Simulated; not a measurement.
Question: Coulomb parameter of the 4f shell of the terbium ion Tb+ in the model configuration [Xe] 4f8.5 6s1.5, as a second difference U = [E(n + 0.25) + E(n - 0.25) - 2 E(n)] / (0.25)^2 with all orbitals relaxed. "Bare": the charge of the atom changes with n. "Screened": the 6s shell takes up the change at fixed total charge, which measures U(4f,4f) + U(6s,6s) - 2 U(4f,6s). Method: scalar-relativistic Kohn-Sham, r2SCAN, spin-unpolarised, spherical densities, finite nucleus; meta-GGA in the generalised Kohn-Sham scheme; Fermi nuclear charge, rms radius 5.06 fm; computed with a radial shooting solver on a logarithmic mesh with Libxc functionals. Estimate both.

Answer: U(bare) = 15.619 eV, U(screened by 6s) = 6.742 eV, against the Slater integral F0(4f,4f) = 29.672 eV with frozen orbitals.

Time and hardware: 5 timed runs behind this needed 0.13 to 0.15 s of wall time each (median 0.14 s), on one thread of AMD EPYC 7R43. The hosts were shared with other jobs, which can slow a run.
